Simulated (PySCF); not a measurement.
Order these species by their calculated properties.

Each SMILES stands for a single optimised conformer of the isolated species, non-relativistic unless stated; the electronic structure was computed with PySCF and density fitting.

Dipoles, sizes and rotational constants follow the conformer. The torsions of the flexible species, by atom-mapped SMILES:
- `[CH3:1][S:2][SiH2:3][SiH2:4][NH2:5]`: C1–S2–Si3–Si4 -177°, S2–Si3–Si4–N5 -177°, H–N5–Si4–Si3 52°, H–N5–Si4–Si3 -170°
- `[H]/[N:1]=[CH:2]/[c:3]1[cH:4][cH:5][cH:6][s+:7][cH:8]1`: N1–C2–C3–C4 0°
- `[H]/[C:1]=[CH:2]\[Si@@H:3]([SiH3:4])[CH:5]([F:6])[F:7]`: C1–C2–Si3–Si4 118°, C2–Si3–C5–F6 179°
- `[NH2:1][Si@H:2]1[CH:3][CH2:4][C:5]([F:6])=[CH:7]1`: H–N1–Si2–C3 -50°, H–N1–Si2–C3 170°
- `[F:1][CH2:2][S:3][CH2:4][F:5]`: F1–C2–S3–C4 70°, C2–S3–C4–F5 70°
- `[CH2:1]=[CH:2][Si@@H:3]([SiH3:4])[C:5]([F:6])[F:7]`: C1–C2–Si3–Si4 58°, C2–Si3–C5–F6 -49°

The conformers of `C=C1CCC[C@H](F)C1` aren't listed.

(1) Rank by lowest singlet excitation, lowest first (TDDFT PBE0/def2-SVPD at GFN2-xTB geometries).
A. `N#C[C@H]1[C@H]2C[C@@H]12`
B. `C(C(Cl)=C)#C`
C. `CS[SiH2][SiH2]N`
D. `C=C1CCC[C@H](F)C1`

(2) Give the two extremes of that set as wavelengths.

(3) Rank by HOMO energy, highest first (PBE0/def2-SVPD at GFN2-xTB geometries).
A. `S([SiH2][SiH2]N)C`
B. `[H]/N=C/c1ccc[s+]c1`
C. `C#Cc1sc[n+](c1)C`
D. `CC#C[C@@H]1C=N1`

(4) Give the two extremes of that set in hartree.

(5) Rank by electronic spatial extent ⟨r²⟩ about the centre of nuclear charge, highest first (PBE0/def2-SVPD at GFN2-xTB geometries).
A. `CS[SiH2][SiH2]N`
B. `C#Cc1c[n+](C)cs1`
C. `CC#C[C@@H]1C=N1`
D. `c1(ccc[s+]c1)/C=N/[H]`
E. `N#C[C@H]1[C@H]2C[C@@H]12`

(6) Give the two extremes of that set in Å².

(7) Rank by HOMO–LUMO gap, lowest first (PBE0/def2-SVPD at GFN2-xTB geometries).
A. `C#Cc1c[n+](C)cs1`
B. `N#C[C@H]1[C@@H]2[C@H]1C2`
C. `C1CC[C@@H](CC1=C)F`
D. `C#CC(=C)Cl`
E. `[H]/N=C/c1ccc[s+]c1`

(8) By how much do the two ends of that ranking differ?

(9) Rank by lowest triplet excitation (Tamm–Dancoff), highest first (TDA PBE0/def2-SVPD at GFN2-xTB geometries).
A. `[H]/N=C/c1ccc[s+]c1`
B. `CC#C[C@@H]1C=N1`
C. `C#CC1=C[N+](C)=CS1`
D. `N#C[C@H]1[C@H]2C[C@@H]12`
E. `C#CC(=C)Cl`
F. `[C@@H]1(F)CC(=C)CCC1`

(10) Give the two extremes of that set in kJ/mol.

(11) Rank by smallest rotational constant, highest first (GFN2-xTB).
A. `C(F)SCF`
B. `N#C[C@H]1[C@H]2C[C@@H]12`
C. `[Si@H]([SiH3])(C(F)F)/C=[C]\[H]` [radical]
D. `N[Si@H]1[CH]CC(F)=C1` [radical]
E. `C=C[Si@@H]([SiH3])[C](F)F` [radical]
F. `N#C[Si@H]1[CH]C=CC1` [radical]
G. `CC#C[C@@H]1C=N1`

(12) By how much do the two ends of that ranking differ?

Results:

(1) C (4.82 eV), B (5.39 eV), D (6.83 eV), A (7.45 eV).

(2) `CS[SiH2][SiH2]N`: 257 nm; `N#C[C@H]1[C@H]2C[C@@H]12`: 166 nm.

(3) A (-6.63 eV), D (-6.90 eV), C (-11.75 eV), B (-12.09 eV).

(4) `[H]/N=C/c1ccc[s+]c1`: -0.444 Eh; `CS[SiH2][SiH2]N`: -0.244 Eh.

(5) A (1311 bohr²), B (1146 bohr²), D (1114 bohr²), C (731 bohr²), E (496 bohr²).

(6) `N#C[C@H]1[C@H]2C[C@@H]12`: 139 Å²; `CS[SiH2][SiH2]N`: 367 Å².

(7) E (4.19 eV), A (5.06 eV), D (6.04 eV), C (7.44 eV), B (8.79 eV).

(8) By 4.60 eV, between `N#C[C@H]1[C@H]2C[C@@H]12` and `[H]/N=C/c1ccc[s+]c1`.

(9) D (6.24 eV), F (4.39 eV), B (3.93 eV), E (3.31 eV), C (3.07 eV), A (2.94 eV).

(10) `[H]/N=C/c1ccc[s+]c1`: 284 kJ/mol; `N#C[C@H]1[C@H]2C[C@@H]12`: 602 kJ/mol.

(11) B (2.666 GHz), A (2.154 GHz), G (1.656 GHz), F (1.363 GHz), D (1.203 GHz), C (0.926 GHz), E (0.858 GHz).

(12) By 1.808 GHz, between `N#C[C@H]1[C@H]2C[C@@H]12` and `C=C[Si@@H]([SiH3])[C](F)F` [doublet state].

Time and hardware: 12 timed runs behind this (inputs of 8 to 19 atoms) took 7 to 76 s of wall time each (median 30 s), on one thread of various Arm Neoverse and Intel Xeon processors (where recorded). Some hosts were shared with other jobs, which can slow a run.
